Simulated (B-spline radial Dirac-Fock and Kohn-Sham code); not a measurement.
**The N5-O23O23 Auger spectrum of Np⁵⁺**

System: neptunium as Np⁵⁺, configuration [Rn] 5f1 7p1 (an excited configuration).

The run's input, task.json:

```json
{"items": [{
  "Z": 93,
  "q": 5,
  "cfg": [[1, 0, 2], [2, 0, 2], [2, 1, 6], [3, 0, 2], [3, 1, 6], [3, 2, 10], [4, 0, 2], [4, 1, 6], [4, 2, 10], [4, 3, 14], [5, 0, 2], [5, 1, 6], [5, 2, 10], [5, 3, 1], [6, 0, 2], [6, 1, 6], [7, 1, 1]],
  "A": 237,
  "rrms": 5.7436,
  "do": ["binding", "quiet", "double"]
}]}
```

Command: `python xray_run.py task.json out`

Calculated with a B-spline atomic structure program, using Dirac-Fock ΔSCF + Breit + QED. The two-hole levels come from diagonalising the Coulomb interaction among the jj configurations; intensities are independent-particle Coulomb rates. Kinetic energies are from the vacuum level. Correlation energy is missing from these numbers. Open outer shells are spectators and are not coupled to the holes.

```tsv
kinetic energy (eV)	J	leading jj holes (weight)	leading LS term (weight)	intensity (%)
123.6	0	O2O2 (1.00)	³P0 (0.63)	5.4
184.6	2	O2O3 (1.00)	¹D2 (0.70)	71.3
187.5	1	O2O3 (1.00)	³P1 (1.00)	2.1
240.6	0	O3O3 (1.00)	¹S0 (0.63)	1.1
246.1	2	O3O3 (1.00)	³P2 (0.70)	20.1
```

The strongest line, by its leading LS label ¹D2, lies at 184.6 eV. The mean weight of the leading component is 1.00 in jj and 0.73 in LS coupling, so jj labels describe these levels better.
